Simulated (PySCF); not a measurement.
**Electron correlation in Ra (radium, neutral)**

[Rn] 6d1 7s1, high-spin 3D determinant (an excited configuration). Computed with PySCF 2.14 in aug-cc-pwCVTZ-X2C, with the spin-free X2C one-electron Hamiltonian (Gaussian nucleus). Frozen: [Rn]; 2 electrons correlated.

With two correlated electrons CCSD is exact within the correlated space (frozen core and kept virtual orbitals).

| level | correlation energy (mhartree) |
| --- | --- |
| CCSD | -6.29 |

Diagnostics: T1 = 0.0015, D1 = 0.0027, largest double amplitude 0.030.

Question: Is a single reference adequate?

Answer: Yes, within this model without spin-orbit coupling: T1 lies below 0.03 and no double amplitude reaches 0.07.
